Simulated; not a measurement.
Coupled-cluster diagnostics for In(NH3)Me3 (C₃H₁₂InN).

Geometry of the singlet (PBE0-D4/def2-SVP):

```xyz
17

C     1.822    0.355    1.321
C    -1.782   -0.734    1.216
C    -0.523    1.848   -1.222
In   -0.107    0.326    0.291
N     0.471   -1.433   -1.281
H    -0.328   -1.698   -1.855
H     0.795   -2.272   -0.802
H     1.215   -1.136   -1.913
H     1.822    1.119    2.114
H     2.646    0.598    0.631
H     2.041   -0.613    1.798
H    -2.226   -0.124    2.018
H    -1.459   -1.685    1.668
H    -2.580   -0.948    0.487
H    -1.343    1.541   -1.892
H     0.366    2.063   -1.836
H    -0.828    2.793   -0.745
```

In the def2 sets In takes a core potential; there is no spin–orbit coupling. Correlated methods freeze 8 core orbitals; core or outer-core shells of In are correlated, in sets that lack core-valence functions.

(1) Estimate the CCSD(T) correlation energy, the shares of MP2 and (T), T1 and the reference's ⟨S²⟩ for: charge 0, singlet, own geometry in def2-SVP; and the rough time on 4 threads of Arm Neoverse V2 on a shared host.

Results:

(1) 
```
                          state     basis  correlation (eV)  MP2 share (%)  (T) share (%)     T1  ⟨S²⟩ (pure)  wall time
charge 0, singlet, own geometry  def2-SVP           -22.522           88.6            2.7  0.008  0.00 (0.00)       31 s
```
Customary marks for T1 are 0.02 (closed shells), 0.045 (open shells) and about 0.05 (3d metals). T1 stays under 0.02 throughout.
